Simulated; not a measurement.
A nudged elastic band was laid between two geometries of CH₂AlClLi (6 atoms, charge 1, multiplicity 1).

The calculation used an electronic-structure code, RKS PBE0-D4/def2-SVP.

- movable images: 5
- climbing image: yes
- spring: 5.0 eV/Å²
- optimiser: quadratic models (default)
- start path: through a guess of the saddle point
- force threshold: 0.03 eV/Å
- iteration limit: 60
- end points: relaxed

Image 0:

```xyz
6
Properties=species:S:1:pos:R:3
Li 0.352 -2.318 1.466
C -0.195 -0.814 0.113
Al 0.258 1.130 -0.172
Cl -1.288 -1.445 -0.992
H 1.535 1.343 -1.072
H -0.662 2.105 0.658
```

Image 6:

```xyz
6
Properties=species:S:1:pos:R:3
Li 0.508 -2.380 1.318
C -0.202 -0.812 0.120
Al 0.266 1.127 -0.180
Cl -1.487 -1.368 -0.802
H -0.459 2.099 0.827
H 1.374 1.334 -1.284
```

Task: Which bonds break or form, and what moves?

Result: No bond is made or broken. The dihedral Cl4–C2–Al3–H6 goes from 92 to -92°. The two ends are copies of one structure, up to a mirror image or an exchange of like atoms.

Task: Give the energies along the band, and the barrier.

Result: The run converged. The highest image is number 3 of 0 to 6, 15.0 kJ/mol above the ends, which have the same energy within 2 meV. A vibrational analysis at the climbing image gives one clearly imaginary mode, 142i cm⁻¹: a first-order saddle point. Limits of this set-up: the dipole of an ion depends on the origin.

```json
{"image": "0", "path coordinate (Å)": "0.00", "energy (kJ/mol)": "0.0", "dihedral Cl4–C2–Al3–H6 (°)": "92"}
{"image": "1", "path coordinate (Å)": "0.78", "energy (kJ/mol)": "3.7", "dihedral Cl4–C2–Al3–H6 (°)": "64"}
{"image": "2", "path coordinate (Å)": "1.55", "energy (kJ/mol)": "11.2", "dihedral Cl4–C2–Al3–H6 (°)": "33"}
{"image": "3", "path coordinate (Å)": "2.33", "energy (kJ/mol)": "15.0", "dihedral Cl4–C2–Al3–H6 (°)": "0"}
{"image": "4", "path coordinate (Å)": "3.10", "energy (kJ/mol)": "11.2", "dihedral Cl4–C2–Al3–H6 (°)": "-33"}
{"image": "5", "path coordinate (Å)": "3.87", "energy (kJ/mol)": "3.6", "dihedral Cl4–C2–Al3–H6 (°)": "-64"}
{"image": "6", "path coordinate (Å)": "4.64", "energy (kJ/mol)": "0.0", "dihedral Cl4–C2–Al3–H6 (°)": "-92"}
```

Task: What is the geometry of the highest image?

Result: 
```xyz
6
Properties=species:S:1:pos:R:3:forces:R:3
Li -0.252 -2.706 -0.626 0.00 0.01 0.00
C -0.150 -0.841 0.324 0.00 0.00 0.01
Al 0.189 1.083 -0.396 0.00 0.00 -0.01
Cl -0.376 -0.858 1.974 0.00 0.00 -0.01
H 0.409 1.092 -1.956 0.00 0.00 0.00
H 0.179 2.230 0.681 0.00 0.00 0.00
```

Task: What are the harmonic wavenumbers there?

Result: 142i, 124, 178, 258, 402, 484, 578, 668, 739, 946, 1983, 2022 cm⁻¹.

Time of the run: 3.1 min on 1 thread of AMD EPYC 9R14 (Zen 4), with other jobs on the host, peak memory 0.24 GiB.
